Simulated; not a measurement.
Relaxation path of H8Si4 (drawn as [SiH][SiH2][SiH2][SiH3]). Level of theory: PBE-D3(BJ)/def2-TZVP, restricted.

SMILES: [SiH2]([SiH])[SiH2][SiH3]
```xyz
12

Si    -1.6167    -0.1325     0.5625
Si     0.1820    -0.9893    -0.4433
Si     1.9873     0.1604     0.1905
Si    -1.8299     2.0125    -0.0206
H     -1.4551    -0.2323     2.0205
H     -2.8130    -0.8778     0.1438
H      0.3359    -2.4000    -0.0589
H      0.0218    -0.8858    -1.9011
H      3.1787    -0.3941    -0.4690
H      2.1374     0.0622     1.6498
H      1.8209     1.5706    -0.1910
H     -1.9493     2.1061    -1.4830
```
Charge 0, spin multiplicity 1.

Energy above the end point at the optimiser's evaluations (trial steps that it rejected included):

```json
[
 {"evaluation": "1", "kcal/mol": "56.35"},
 {"evaluation": "3", "kcal/mol": "43.66"},
 {"evaluation": "6", "kcal/mol": "42.74"},
 {"evaluation": "8", "kcal/mol": "42.22"},
 {"evaluation": "11", "kcal/mol": "41.12"},
 {"evaluation": "13", "kcal/mol": "38.18"},
 {"evaluation": "16", "kcal/mol": "33.16"},
 {"evaluation": "18", "kcal/mol": "31.08"},
 {"evaluation": "20", "kcal/mol": "29.76"},
 {"evaluation": "23", "kcal/mol": "29.29"},
 {"evaluation": "25", "kcal/mol": "29.23"},
 {"evaluation": "28", "kcal/mol": "29.17"},
 {"evaluation": "30", "kcal/mol": "29.12"},
 {"evaluation": "32", "kcal/mol": "28.99"},
 {"evaluation": "35", "kcal/mol": "21.61"},
 {"evaluation": "37", "kcal/mol": "6.98"},
 {"evaluation": "40", "kcal/mol": "0.06"},
 {"evaluation": "42", "kcal/mol": "0.04"},
 {"evaluation": "45", "kcal/mol": "0.00"},
 {"evaluation": "47", "kcal/mol": "0.00"}
]
```

Distances along the way (Å):

| evaluation | Si3–H11 | Si3–Si4 | Si4–H11 |
|---|---|---|---|
| 1 | 1.47 | 4.25 | 3.68 |
| 10 | 1.51 | 3.35 | 2.65 |
| 19 | 1.65 | 2.88 | 1.66 |
| 28 | 1.80 | 2.66 | 1.60 |
| 37 | 3.22 | 2.43 | 1.54 |
| 47 | 3.37 | 2.36 | 1.50 |

Outcome: it rearranges (lost Si3–H11; formed Si3–Si4, Si4–H11), SMILES [SiH2]1[SiH2][SiH2][SiH2]1; minimum (D2d). On the way the run lingered on a plateau 29.2 kcal/mol above its end.
